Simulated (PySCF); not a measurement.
# Telling isomers of C₆H₈O₃ apart by NMR

Rapidly exchanging positions averaged, one conformer, non-relativistic, gas phase. Geometry: GFN2-xTB; σ from GIAO-PBE0/pcSseg-1; PySCF 2.14.

References, each an isolated molecule treated in the same way: ¹H (σ = 31.72 ppm), ¹³C (σ = 186.93 ppm) against TMS. Where no couplings were computed, multiplicities follow the n + 1 count of equivalent neighbours, and m marks all less simple cases (inequivalent or close neighbours, rings, F or P nearby). Shifts are as computed. Against solution values, carbons near 30 ppm lie about +3 ppm off and those near 130 ppm about +5 ppm. Of 1211 compounds with measured shifts, 218 miss one by over three times the rms of a fit or turn the order of signals round; such compounds aren't used in these exercises.

(1) Tabulate the signals of `O=COC1=COCCC1`, `C=CO/C=C(\C)OC=O`, `C=C(OCC)C(=O)C=O` and their relative energies.

(2) What is the quickest way to tell O=COC1=COCCC1 from C=CO/C=C(\C)OC=O?

(3) What is the quickest way to tell O=COC1=COCCC1 from C=C(OCC)C(=O)C=O?

(4) What is the quickest way to tell C=CO/C=C(\C)OC=O from C=C(OCC)C(=O)C=O?

## Answers

(1) 
```tsv
SMILES	carbon types	δC	δH	E rel. (kcal/mol)
O=COC1=COCCC1	1×C 2×CH 3×CH2	162.3, 145.7, 138.5, 67.1, 27.9, 24.8	8.57 (s, 1H), 8.11 (s, 1H), 4.03 (m, 2H), 2.35 (m, 2H), 1.81 (m, 2H)	0.0
C=CO/C=C(\C)OC=O	1×C 3×CH 1×CH2 1×CH3	163.2, 158.6, 146.4, 143.3, 96.7, 16.2	8.76 (s, 1H), 8.15 (s, 1H), 6.59 (m, 1H), 4.84 (m, 1H), 4.46 (m, 1H), 2.15 (s, 3H)	21.3
C=C(OCC)C(=O)C=O	2×C 1×CH 2×CH2 1×CH3	206.1, 198.2, 165.5, 99.8, 67.1, 16.9	10.23 (s, 1H), 5.85 (br s, 1H), 4.68 (br s, 1H), 3.88 (q, 2H), 1.49 (t, 3H)	24.3
```

Energies are electronic energies at PBE0/pcSseg-1 on these geometries, without zero-point or thermal terms, each for the one conformer computed, which needn't be the lowest.

(2) Both give the same number of carbon signals, but DEPT or the intensities differ. The first has an allylic sp3 CH2 at 27.9 ppm, the second an allylic methyl carbon (CH3) at 16.2 ppm. Their most deshielded carbons lie at 162.3 and 163.2 ppm.

(3) Both give the same number of carbon signals, but DEPT or the intensities differ. The first has an alkene carbon bearing oxygen (CH) at 145.7 ppm, the second a methyl carbon (CH3) at 16.9 ppm. Their most deshielded carbons lie at 162.3 and 206.1 ppm. In the proton spectra the most deshielded non-exchanging signals are 8.57 (s, 1H) and 10.23 (s, 1H).

(4) Both give the same number of carbon signals, but DEPT or the intensities differ. The first has an alkene carbon bearing oxygen (CH) at 146.4 ppm, the second a ketone carbonyl carbon (C) at 198.2 ppm. Their most deshielded carbons lie at 163.2 and 206.1 ppm. In the proton spectra the most deshielded non-exchanging signals are 8.76 (s, 1H) and 10.23 (s, 1H).

Run times: 3 timed runs behind this (PBE0/pcSseg-1 NMR shielding; inputs of 17 atoms) took 27 to 53 s of wall time each, on one thread of Arm Neoverse N1 or Arm Neoverse V2 (where recorded). Some hosts were shared with other jobs.
